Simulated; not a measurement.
All-electron atom: Md XXXVI in [Kr] 4d10 4f14 5s2 5p4. All-electron calculation, Dirac Kohn-Sham, exchange-only PBE, spin-unpolarised, spherical densities, finite nucleus; open shells fill j = l - 1/2 first; Fermi nuclear charge, rms radius 5.89 fm (estimated from 0.836 A^(1/3) + 0.57 fm). Program: a radial shooting solver on a logarithmic mesh with Libxc functionals.

Unscreened Slater integrals over Kohn-Sham orbitals (cm^-1). Large and small components are both included.

integral          value
F0(5p3/2,5p3/2)  336510
F2(5p3/2,5p3/2)  180040
F0(5p3/2,5p1/2)  352280
G2(5p3/2,5p1/2)  172670
F0(5p3/2,5s1/2)  354370
G1(5p3/2,5s1/2)  222130
F0(5p3/2,4f7/2)  411960
F2(5p3/2,4f7/2)  135140
G2(5p3/2,4f7/2)   38953
G4(5p3/2,4f7/2)   37384
F0(5p1/2,5p1/2)  372230
F0(5p1/2,5s1/2)  374800
G1(5p1/2,5s1/2)  257540
F0(5p1/2,4f7/2)  446600
G4(5p1/2,4f7/2)   48746
F0(5s1/2,5s1/2)  377500
F0(5s1/2,4f7/2)  451080
G3(5s1/2,4f7/2)   52656
F0(4f7/2,4f7/2)  678460
F2(4f7/2,4f7/2)  357000
F4(4f7/2,4f7/2)  232320
F6(4f7/2,4f7/2)  169750

The calculation behind this needed 0.17 s (wall time) on one thread (processor not recorded).
